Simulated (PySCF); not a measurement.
Molecule: `C1[CH2][GeH2][CH2]1`, C3H8Ge.

Molfile (atoms numbered from 1):
```
C3H8Ge
     RDKit          3D

 12 12  0  0  0  0  0  0  0  0999 V2000
   -0.9495    0.3506    0.4248 C   0  0  0  0  0  0  0  0  0  0  0  0
   -0.7071   -0.8815   -0.4806 C   0  0  0  0  0  0  0  0  0  0  0  0
    1.2352   -0.5722   -0.2580 Ge  0  0  0  0  0  4  0  0  0  0  0  0
    0.3812    1.1291    0.2847 C   0  0  0  0  0  0  0  0  0  0  0  0
   -1.0700    0.0182    1.4691 H   0  0  0  0  0  0  0  0  0  0  0  0
   -1.8521    0.9346    0.1744 H   0  0  0  0  0  0  0  0  0  0  0  0
   -0.9988   -0.6891   -1.5251 H   0  0  0  0  0  0  0  0  0  0  0  0
   -1.1692   -1.8245   -0.1571 H   0  0  0  0  0  0  0  0  0  0  0  0
    1.8815   -1.3617    0.8986 H   0  0  0  0  0  0  0  0  0  0  0  0
    2.1633   -0.6058   -1.4899 H   0  0  0  0  0  0  0  0  0  0  0  0
    0.7249    1.6742    1.1746 H   0  0  0  0  0  0  0  0  0  0  0  0
    0.3629    1.8265   -0.5676 H   0  0  0  0  0  0  0  0  0  0  0  0
  1  2  1  0
  2  3  1  0
  3  4  1  0
  4  1  1  0
  1  5  1  0
  1  6  1  0
  2  7  1  0
  2  8  1  0
  3  9  1  0
  3 10  1  0
  4 11  1  0
  4 12  1  0
M  END
```

Geometry PBE0-D3(BJ)/def2-SVP throughout; GIAO in PySCF, gas phase, one conformer, non-relativistic; equivalent atoms averaged; basis pcSseg-2.

Q: How do the absolute shieldings σ depend on the functional? (ppm; last column core-seconds on shared hosts with different chips, so compare them loosely; the GGAs took longer than the global hybrids here, which isn't the general rule, and the cause wasn't traced)

A: 
```tsv
functional	kind	C1	C2/C4	Ge3	H9/H10	H5/H6	H7/H8/H11/H12	core-s
HF	Hartree–Fock	167.7	178.0	1590.4	27.23	29.60	30.37	43
LDA	LDA	151.3	160.3	1351.9	25.48	28.23	28.99	53
PBE	GGA	149.1	158.9	1388.1	26.14	28.66	29.43	53
BLYP	GGA	143.2	152.5	1357.5	26.37	28.84	29.61	56
BP86	GGA	148.8	158.2	1375.8	26.17	28.74	29.49	55
OPBE	GGA	155.2	164.7	1425.2	26.28	28.72	29.50	58
KT2	GGA	150.7	161.9	1438.3	26.13	28.56	29.39	54
KT3	GGA	149.8	160.2	1441.2	26.51	28.80	29.61	45
B97-D	GGA	147.7	156.9	1378.5	26.38	28.88	29.63	51
B3LYP	global hybrid	149.5	159.0	1406.3	26.51	28.97	29.74	38
PBE0	global hybrid	156.1	166.0	1447.0	26.37	28.87	29.64	35
mPW1PW91	global hybrid	155.3	165.0	1439.2	26.43	28.93	29.69	36
WP04	global hybrid	141.1	148.6	1379.4	27.25	29.40	30.06	26
B97-2	global hybrid	154.8	164.3	1437.0	26.53	28.98	29.74	26
BHandHLYP	global hybrid	157.0	166.7	1476.8	26.76	29.17	29.94	30
CAM-B3LYP	range-separated hybrid	155.2	164.7	1425.5	26.51	29.02	29.77	35
wB97X-D	range-separated hybrid	157.5	167.5	1441.6	26.57	29.09	29.84	35
LC-wPBE	range-separated hybrid	164.3	173.6	1457.4	26.62	29.17	29.88	45
```

Q: Which nucleus moves most, in ppm?

A: Ge3 (germanium bonded to 2 C, 2 H, in a 4-membered ring): from 1351.9 ppm with LDA to 1590.4 ppm with HF. The smallest spread is 1.37 ppm, at H5/H6. Proton shifts span only some 12 ppm, so a few tenths of a ppm matter as much there as several ppm in carbon.

Relativistic effects, spin–orbit coupling among them, are left out; they matter for Ge and for the light atoms bonded to it.

Hardware used for the timed runs behind this: one thread of various Arm Neoverse and Intel Xeon processors. The machines were shared with other jobs.
